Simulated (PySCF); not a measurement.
C3H8O2, charge -1, doublet, at the geometry of the source list (a state made from the parent by changing its charge; the spin is typed, not shown lowest) (in this run its highest filled SCF level lies above zero, so its values depend strongly on the basis, on diffuse functions most of all); CCSD(T)/STO-3G in PySCF.

The PySCF input:
```python
from pyscf import gto, scf, cc

mol = gto.M(
    atom='''
C     1.49740000    0.21070000    0.26420000
C     0.09340000    0.38200000   -0.30340000
O    -0.62200000    1.41610000    0.34790000
C    -0.71930000   -0.91880000   -0.22110000
O    -2.00020000   -0.74760000   -0.76880000
H     2.03680000    1.15230000    0.20750000
H     1.44840000   -0.10470000    1.30570000
H     2.04010000   -0.54110000   -0.30040000
H     0.14120000    0.70250000   -1.34960000
H    -0.59560000    1.25210000    1.29830000
H    -0.23270000   -1.71600000   -0.78560000
H    -0.79530000   -1.23070000    0.83530000
H    -2.29210000    0.14330000   -0.52990000
''',
    basis='sto-3g',
    charge=-1,
    spin=1,
    verbose=4,
)

mf = scf.UHF(mol)
mf.kernel()

mycc = cc.CCSD(mf, frozen=5)
mycc.kernel()
et = mycc.ccsd_t()
print('E(CCSD(T)) = %.10f' % (mycc.e_tot + et))
```

What the program printed (banner, timings and long lists left out):

```
PySCF version 2.14.0

[INPUT] verbose = 4
[INPUT] num. atoms = 13
[INPUT] num. electrons = 43
[INPUT] charge = -1
[INPUT] spin (= nelec alpha-beta = 2S) = 1
[INPUT] symmetry False subgroup None
[INPUT] Mole.unit = angstrom
[INPUT] Symbol           X                Y                Z      unit          X                Y                Z       unit  Magmom
[INPUT]  1 C      1.497400000000   0.210700000000   0.264200000000 AA    2.829675898924   0.398165294446   0.499265642110 Bohr   0.0
[INPUT]  2 C      0.093400000000   0.382000000000  -0.303400000000 AA    0.176500420034   0.721875379584  -0.573342906193 Bohr   0.0
[INPUT]  3 O     -0.622000000000   1.416100000000   0.347900000000 AA   -1.175409649479   2.676041164997   0.657435718736 Bohr   0.0
[INPUT]  4 C     -0.719300000000  -0.918800000000  -0.221100000000 AA   -1.359280001400  -1.736280363250  -0.417818446141 Bohr   0.0
[INPUT]  5 O     -2.000200000000  -0.747600000000  -0.768800000000 AA   -3.779830194355  -1.412759250725  -1.452821444566 Bohr   0.0
[INPUT]  6 H      2.036800000000   1.152300000000   0.207500000000 AA    3.848994170514   2.177531413336   0.392118170847 Bohr   0.0
[INPUT]  7 H      1.448400000000  -0.104700000000   1.305700000000 AA    2.737079318820  -0.197854325242   2.467415400845 Bohr   0.0
[INPUT]  8 H      2.040100000000  -0.541100000000  -0.300400000000 AA    3.855230266725  -1.022530806002  -0.567673727819 Bohr   0.0
[INPUT]  9 H      0.141200000000   0.702500000000  -1.349600000000 AA    0.266829328789   1.327532602507  -2.550374377713 Bohr   0.0
[INPUT] 10 H     -0.595600000000   1.252100000000   1.298300000000 AA   -1.125520879791   2.366126080568   2.453431427523 Bohr   0.0
[INPUT] 11 H     -0.232700000000  -1.716000000000  -0.785600000000 AA   -0.439739269186  -3.242770029754  -1.484568843458 Bohr   0.0
[INPUT] 12 H     -0.795300000000  -1.230700000000   0.835300000000 AA   -1.502899186867  -2.325685941502   1.578488231849 Bohr   0.0
[INPUT] 13 H     -2.292100000000   0.143300000000  -0.529900000000 AA   -4.331441250116   0.270797753650  -1.001365873407 Bohr   0.0

nuclear repulsion = 195.316196438787
number of shells = 23
number of NR pGTOs = 99
number of NR cGTOs = 33
basis = sto-3g
ecp = {}

******** <class 'pyscf.scf.uhf.UHF'> ********
method = UHF
initial guess = minao
damping factor = 0
level_shift factor = 0
DIIS = <class 'pyscf.scf.diis.CDIIS'>
diis_start_cycle = 1
diis_space = 8
diis_damp = 0
SCF conv_tol = 1e-09
SCF conv_tol_grad = None
SCF max_cycles = 50
direct_scf = True
direct_scf_tol = 1e-13
number electrons alpha = 22  beta = 21
Set gradient conv threshold to 3.16228e-05
init E= -265.324013397159

cycle= 1 E= -263.858960187891  delta_E= 1.47  |g|= 0.457  |ddm|= 3.48
cycle= 2 E= -264.021709835116  delta_E= -0.163  |g|= 0.099  |ddm|= 0.953
cycle= 3 E= -264.030787775268  delta_E= -0.00908  |g|= 0.0356  |ddm|= 0.235
cycle= 4 E= -264.034075793764  delta_E= -0.00329  |g|= 0.024  |ddm|= 0.215
cycle= 5 E= -264.036441558992  delta_E= -0.00237  |g|= 0.019  |ddm|= 0.208
cycle= 6 E= -264.039611465206  delta_E= -0.00317  |g|= 0.0103  |ddm|= 0.403
cycle= 7 E= -264.040167413682  delta_E= -0.000556  |g|= 0.0103  |ddm|= 0.119
cycle= 8 E= -264.040627977793  delta_E= -0.000461  |g|= 0.00542  |ddm|= 0.132
cycle= 9 E= -264.040846297133  delta_E= -0.000218  |g|= 0.00249  |ddm|= 0.115
cycle= 10 E= -264.04089114768  delta_E= -4.49e-05  |g|= 0.00123  |ddm|= 0.0515
cycle= 11 E= -264.04090032914  delta_E= -9.18e-06  |g|= 0.000709  |ddm|= 0.0226
cycle= 12 E= -264.040902956463  delta_E= -2.63e-06  |g|= 0.000424  |ddm|= 0.00976
cycle= 13 E= -264.040904084208  delta_E= -1.13e-06  |g|= 0.000262  |ddm|= 0.0105
cycle= 14 E= -264.040904390243  delta_E= -3.06e-07  |g|= 0.000121  |ddm|= 0.00431
cycle= 15 E= -264.0409044663  delta_E= -7.61e-08  |g|= 5.28e-05  |ddm|= 0.00226
cycle= 16 E= -264.040904480736  delta_E= -1.44e-08  |g|= 1.77e-05  |ddm|= 0.000974
cycle= 17 E= -264.040904482015  delta_E= -1.28e-09  |g|= 7.87e-06  |ddm|= 0.000232
cycle= 18 E= -264.040904482288  delta_E= -2.73e-10  |g|= 3.17e-06  |ddm|= 0.000111
Extra cycle  E= -264.040904482312  delta_E= -2.39e-11  |g|= 2.32e-06  |ddm|= 1.53e-05
converged SCF energy = -264.040904482312  <S^2> = 0.76278387  2S+1 = 2.0127433

******** <class 'pyscf.cc.uccsd.UCCSD'> ********
CC2 = 0
CCSD nocc = (np.int64(17), np.int64(16)), nmo = (28, 28)
frozen orbitals 5
max_cycle = 50
direct = 0
conv_tol = 1e-07
conv_tol_normt = 1e-06
diis_space = 6
diis_start_cycle = 0
diis_start_energy_diff = 1e+09
Init t2, MP2 energy = -0.216750381591916
Init E_corr(UCCSD) = -0.216750381600056
cycle = 1  E_corr(UCCSD) = -0.262030663630187  dE = -0.045280282  norm(t1,t2) = 0.0963185
cycle = 2  E_corr(UCCSD) = -0.277342877355647  dE = -0.0153122137  norm(t1,t2) = 0.0422857
cycle = 3  E_corr(UCCSD) = -0.287568354627113  dE = -0.0102254773  norm(t1,t2) = 0.0270766
cycle = 4  E_corr(UCCSD) = -0.288468130699352  dE = -0.000899776072  norm(t1,t2) = 0.0143697
cycle = 5  E_corr(UCCSD) = -0.288047857558913  dE = 0.00042027314  norm(t1,t2) = 0.0113437
cycle = 6  E_corr(UCCSD) = -0.288345983372374  dE = -0.000298125813  norm(t1,t2) = 0.00756738
cycle = 7  E_corr(UCCSD) = -0.288537601874263  dE = -0.000191618502  norm(t1,t2) = 0.00504036
cycle = 8  E_corr(UCCSD) = -0.288726846871743  dE = -0.000189244997  norm(t1,t2) = 0.00318512
cycle = 9  E_corr(UCCSD) = -0.288823985661599  dE = -9.71387899e-05  norm(t1,t2) = 0.0019697
cycle = 10  E_corr(UCCSD) = -0.288816069081502  dE = 7.9165801e-06  norm(t1,t2) = 0.0010314
cycle = 11  E_corr(UCCSD) = -0.288784001729583  dE = 3.20673519e-05  norm(t1,t2) = 0.000644408
cycle = 12  E_corr(UCCSD) = -0.28876691641791  dE = 1.70853117e-05  norm(t1,t2) = 0.000318406
cycle = 13  E_corr(UCCSD) = -0.28876917785579  dE = -2.26143788e-06  norm(t1,t2) = 0.00015411
cycle = 14  E_corr(UCCSD) = -0.288774736793132  dE = -5.55893734e-06  norm(t1,t2) = 9.11972e-05
cycle = 15  E_corr(UCCSD) = -0.288776939899428  dE = -2.2031063e-06  norm(t1,t2) = 5.90702e-05
cycle = 16  E_corr(UCCSD) = -0.288776215273414  dE = 7.24626013e-07  norm(t1,t2) = 4.38921e-05
cycle = 17  E_corr(UCCSD) = -0.288773330651735  dE = 2.88462168e-06  norm(t1,t2) = 3.35578e-05
cycle = 18  E_corr(UCCSD) = -0.288772089319286  dE = 1.24133245e-06  norm(t1,t2) = 1.99943e-05
cycle = 19  E_corr(UCCSD) = -0.288772212150815  dE = -1.2283153e-07  norm(t1,t2) = 1.27379e-05
cycle = 20  E_corr(UCCSD) = -0.288772602621569  dE = -3.90470754e-07  norm(t1,t2) = 9.1757e-06
cycle = 21  E_corr(UCCSD) = -0.288772650254623  dE = -4.76330539e-08  norm(t1,t2) = 5.86334e-06
cycle = 22  E_corr(UCCSD) = -0.288772494523586  dE = 1.55731037e-07  norm(t1,t2) = 4.09043e-06
cycle = 23  E_corr(UCCSD) = -0.288772305024659  dE = 1.89498928e-07  norm(t1,t2) = 2.72938e-06
cycle = 24  E_corr(UCCSD) = -0.288772222075861  dE = 8.29487973e-08  norm(t1,t2) = 1.9397e-06
cycle = 25  E_corr(UCCSD) = -0.288772215132511  dE = 6.94335006e-09  norm(t1,t2) = 1.48576e-06
cycle = 26  E_corr(UCCSD) = -0.28877224249658  dE = -2.7364069e-08  norm(t1,t2) = 1.0775e-06
cycle = 27  E_corr(UCCSD) = -0.288772245520906  dE = -3.02432557e-09  norm(t1,t2) = 6.52306e-07
UCCSD converged
E(UCCSD) = -264.329676727833  E_corr = -0.2887722455209056
UCCSD(T) correction = -0.00445641854599289
E(CCSD(T)) = -264.3341331464
```
